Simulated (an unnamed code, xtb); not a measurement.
One start, two levels: [SiBr2]+ (intended: bonds Si1–Br2, Si1–Br3), every atom displaced at random, sigma 0.10 A.

```xyz
3

Si     0.3119     0.6058     0.6651
Br     1.1620     0.0720    -1.1989
Br    -1.4738    -0.6777     0.5339
```
Charge +1, spin multiplicity 2.

With GFN2-xTB (xtb) the first stationary point (minimum) lies 37.32 kJ/mol below the start; the intended bonds are there; point group C2v.

What does PBE0/def2-TZVP, unrestricted in the unnamed code give from the same start?

The same connectivity: the first stationary point (minimum) lies 48.5 kJ/mol below the start; the intended bonds are there; point group C2v.
Distances (Å): Si1–Br2 2.128, Si1–Br3 2.128; angles (°): Br2–Si1–Br3 123.3. GFN2-xTB: This xTB method has no spin polarisation; the multiplicity only sets the occupations.
PBE0: <S²> = 0.76. Bonds are judged by distance (1.2 times the sum of covalent radii, 1.32 for bridging hydrogen, 1.5 where pieces are held stiffly; atoms across a flat four-ring of two O, N, S or halogen bridges, and doubly bridged s-block atoms, are not joined).
